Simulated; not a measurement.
All-electron atom: V II in [Ar] 3d4. Method: Dirac Kohn-Sham, LDA (Slater exchange, Perdew-Wang correlation), spin-unpolarised, spherical densities, finite nucleus; open shells are shared between the two j in proportion to 2j + 1; Fermi nuclear charge, rms radius 3.6002 fm; computed with a radial shooting solver on a logarithmic mesh with Libxc functionals.

Normalised radial functions P(r) = r R(r) (large component), r in bohr:

r          3d5/2    4p1/2
0.005014  0.0000   0.0010
0.005745  0.0000   0.0012
0.006581  0.0000   0.0016
0.00754   0.0000   0.0020
0.008708  0.0000   0.0026
0.009977  0.0001   0.0033
0.01143   0.0001   0.0042
0.0132    0.0002   0.0055
0.01512   0.0002   0.0069
0.01733   0.0003   0.0088
0.01985   0.0005   0.0111
0.02293   0.0008   0.0142
0.02627   0.0011   0.0179
0.03009   0.0016   0.0223
0.03448   0.0024   0.0277
0.03982   0.0035   0.0346
0.04562   0.0051   0.0423
0.05226   0.0073   0.0513
0.05987   0.0104   0.0615
0.06915   0.0150   0.0735
0.07922   0.0211   0.0857
0.09076   0.0294   0.0983
0.1048    0.0414   0.1112
0.1201    0.0566   0.1218
0.1376    0.0763   0.1296
0.1576    0.1018   0.1330
0.182     0.1359   0.1298
0.2086    0.1760   0.1185
0.2389    0.2242   0.0979
0.2738    0.2806   0.0670
0.3162    0.3487   0.0237
0.3622    0.4193  -0.0256
0.415     0.4933  -0.0795
0.4793    0.5713  -0.1361
0.5491    0.6399  -0.1828
0.6291    0.6986  -0.2159
0.7207    0.7426  -0.2293
0.8323    0.7691  -0.2170
0.9536    0.7733  -0.1785
1.093     0.7579  -0.1148
1.252     0.7248  -0.0298
1.446     0.6741   0.0768
1.656     0.6149   0.1855
1.897     0.5481   0.2934
2.174     0.4767   0.3917
2.511     0.3991   0.4758
2.876     0.3266   0.5281
3.295     0.2574   0.5481
3.806     0.1904   0.5315
4.36      0.1354   0.4824
4.995     0.0904   0.4082
5.723     0.0559   0.3202
6.609     0.0306   0.2263
7.572     0.0156   0.1485
8.675     0.0071   0.0881
9.939     0.0028   0.0467
11.48     0.0009   0.0208
13.15     0.0003   0.0084

3d5/2: eigenvalue -9.235 eV, 0 radial nodes, <r> = 1.55 bohr, 90 % of the charge inside 2.79 bohr. 4p1/2 (empty): eigenvalue -5.959 eV, 2 radial nodes at r = 0.338, 1.31 bohr, <r> = 3.96 bohr, 90 % of the charge inside 5.96 bohr.

Timing: the run behind this took 0.15 s on one thread (processor not recorded).
